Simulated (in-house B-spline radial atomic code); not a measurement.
Spin-orbit splittings of orbital energies (j = l + 1/2 less j = l - 1/2) and ratios of mean radii (lower j over upper j) along the 48-electron series, configuration [Kr] 4d10 4f2. Computed with a radial B-spline atomic code at the basis-set limit: Dirac-Hartree-Fock, average of the configuration, finite nuclei.

| ion | Z | splitting of 4p (eV) | radius ratio of 4p | splitting of 4f (eV) | radius ratio of 4f | splitting of 4d (eV) | radius ratio of 4d |
| --- | --- | --- | --- | --- | --- | --- | --- |
| Hg32+ | 80 | 124.9 | 0.9373 | 6.3746 | 0.99155 | 25.191 | 0.98099 |
| Tl33+ | 81 | 133.93 | 0.93569 | 6.9266 | 0.99132 | 27.003 | 0.98057 |
| Pb34+ | 82 | 143.48 | 0.93403 | 7.5115 | 0.99109 | 28.91 | 0.98014 |
| Bi35+ | 83 | 153.59 | 0.93234 | 8.1305 | 0.99085 | 30.916 | 0.9797 |
| Po36+ | 84 | ? | ? | ? | ? | ? | ? |
| At37+ | 85 | 175.57 | 0.92883 | 9.4758 | 0.99037 | 35.237 | 0.97879 |
| Rn38+ | 86 | 187.5 | 0.92701 | 10.205 | 0.99012 | 37.56 | 0.97833 |
| Fr39+ | 87 | 200.1 | 0.92514 | 10.973 | 0.98986 | 39.996 | 0.97786 |
| Ra40+ | 88 | ? | ? | ? | ? | ? | ? |
| Ac41+ | 89 | 227.44 | 0.92128 | 12.632 | 0.98934 | 45.222 | 0.97689 |
| Th42+ | 90 | 242.24 | 0.91928 | 13.526 | 0.98907 | 48.02 | 0.97639 |
| Pa43+ | 91 | ? | ? | ? | ? | ? | ? |
| U44+ | 92 | 274.32 | 0.91514 | 15.449 | 0.98853 | 54.004 | 0.97538 |
| Np45+ | 93 | 291.69 | 0.91298 | 16.481 | 0.98825 | 57.199 | 0.97486 |

Task: Fill in the row of Po36+.

Result: splitting of 4p (eV): 164.28; radius ratio of 4p: 0.9306; splitting of 4f (eV): 8.7849; radius ratio of 4f: 0.99061; splitting of 4d (eV): 33.023; radius ratio of 4d: 0.97925.

Task: Fill in the row of Ra40+.

Result: splitting of 4p (eV): 213.4; radius ratio of 4p: 0.92324; splitting of 4f (eV): 11.781; radius ratio of 4f: 0.9896; splitting of 4d (eV): 42.549; radius ratio of 4d: 0.97738.

Task: Fill in the row of Pa43+.

Result: splitting of 4p (eV): 257.87; radius ratio of 4p: 0.91723; splitting of 4f (eV): 14.464; radius ratio of 4f: 0.9888; splitting of 4d (eV): 50.945; radius ratio of 4d: 0.97589.

Task: With what power of Z does the column «splitting of 4d (eV)» change over this range?

Result: A fit of the logarithm of its size against log Z from Z = 80 to 93 has slope 5.44. An unscreened hydrogenic electron would give 4 at low Z; screening and relativity both raise the apparent power.

Timing: 14 timed runs behind this took 0.56 to 1.6 s of wall time each (median 0.83 s), on one thread (processor not recorded).
